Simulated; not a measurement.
Reactions of B₂H₆OSi, SMILES `BB[SiH2]O`.

Isolated molecules relaxed with PBE0-D4/def2-TZVP; ΔE leaves out vibrations. CCSD(T)/CBS adds triple-zeta CCSD(T) − MP2 to the extrapolated MP2 energy (def2 sets, frozen cores). This one scheme is used for every species. DFT in def2-TZVPP. B3LYP here is the variant with VWN-RPA as its local correlation; programs differ in this. Each species was taken in one conformer, which may not be the lowest. Close contacts that the SMILES don't draw, and that count in the energies: H···B 1.34 Å in `BB[SiH2]O`.

```
                                                   reaction  B3LYP-D4 (kJ/mol)  MP2/CBS(def2) (kJ/mol)  ωB97X-V (kJ/mol)  HF/CBS(def2) (kJ/mol)  CCSD(T)/CBS(def2) (kJ/mol)
     `BB[SiH2]O` + `[OH][AlH2]` → `BB[O][AlH2]` + `O[SiH3]`               -130                     -96              -122                   -218                        -107
`BB[SiH2]O` + `O[SiH](Cl)Cl` → `O[SiH2]O[SiH](Cl)Cl` + `BB`               -140                    -111              -132                   -229                        -119
                      `BB[SiH2]O` + H₂O → `BBO` + `O[SiH3]`               -130                     -97              -126                   -216                        -107
                                  `BB[SiH2]O` → `B[SiH2]BO`                -29                       8               -25                    -81                         -11
                      `BB[SiH2]O` + CH₄ → `CB[SiH2]O` + BH₃                 25                      49                25                    -55                          39
                                  `BB[SiH2]O` → `BOB[SiH3]`               -155                    -122              -149                   -232                        -135
                      `BB[SiH2]O` + CH₄ → `BB[SiH2]C` + H₂O                 94                     124                97                     48                         108
        `BB[SiH2]O` + `N=C(O)Cl` → `BOC(=N)Cl` + `B[SiH2]O`                -82                     -54               -77                   -164                         -67
```

Largest T1 diagnostic: 0.016, for `B[SiH2]BO`.

Wall times of runs on species here (3 to 12 atoms): PBE0-D4/def2-TZVPP single point (18 runs), 0.2 to 8.5 s each on 2 threads, plus one NVIDIA H100 GPU for one of the runs; wB97X-V/def2-TZVPP single point (18 runs), 0.5 to 16 s each on 2 threads, plus one NVIDIA H100 GPU for one of the runs; PBE0-D4/def2-TZVP relaxation (18 runs), 0.8 s to 1.8 min each on 2 threads, plus one NVIDIA H100 GPU for one of the runs; PBE0-D4/def2-TZVP vibrational analysis (16 runs), 0.8 s to 3.9 min each on 2 threads. They ran on various AMD EPYC, Arm Neoverse and Intel Xeon processors (where recorded). Some hosts and some GPUs were shared, so the times are rough. The program was a development build.
